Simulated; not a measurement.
Strength of the Si–H bond: SiH(OH)2(SiH3) → SiH(OH)2(SiH2) + H

Species: SiH(OH)2(SiH3), singlet; SiH(OH)2(SiH2), doublet; H atom, doublet. 

Shapes, held fixed at every level: PBE0-D4/def2-TZVP. Flexible molecules stand in one conformer, not always the lowest. Programs: an electronic-structure code. The zero-point and thermal change to 298 K, harmonic and unscaled (PBE0-D4/def2-TZVP), is -18.6 kJ/mol.

| level | kind | ΔH(298 K) (kJ/mol) | less CCSD(T)/CBS estimate | core time (sum over the molecules) |
| --- | --- | --- | --- | --- |
| HF/def2-TZVPP | Hartree–Fock | +287.9 | -85.3 | – |
| B3LYP-D4/def2-TZVPP | global hybrid | +365.5 | -7.7 | 31 s |
| BHLYP-D4/def2-TZVPP | global hybrid | +366.6 | -6.6 | 38 s |
| r2SCAN0-D4/def2-TZVPP | global hybrid | +353.1 | -20.1 | 48 s |
| wB97X-V/def2-TZVPP | range-separated hybrid | +373.2 | 0.0 | 63 s |
| MP2/def2-TZVPP | perturbation theory | +356.3 | -16.9 | – |
| CCSD(T)/CBS estimate | coupled cluster or CI | +373.2 | 0.0 | 22 min |

The highest level, CCSD(T)/CBS estimate, gives ΔH(298 K) = +373.2 kJ/mol; the levels span +287.9 to +373.2. The column of differences is taken from that level and isn't an error. Hartree–Fock misses the correlation of the pair that is broken and comes out low. No measured value is set beside it here. Open shells run unrestricted unless RO is named. The CBS estimate extrapolates MP2 from def2-TZVPP and def2-QZVPP and adds CCSD(T) − MP2 in the triple-zeta set, cores frozen. Core time is wall time times threads, on shared x86 and Arm servers, and rough.

Cost: 17 of the runs behind this (inputs of 4 to 11 atoms) took 0.7 s to 7 min of wall time each (median 6.5 s), on 2 to 4 threads of AMD EPYC 7R13 or Intel Xeon Platinum 8488C (where recorded), plus one NVIDIA H100 GPU for 2 of the runs. Some hosts and some GPUs were shared with other jobs. The program was a development build.
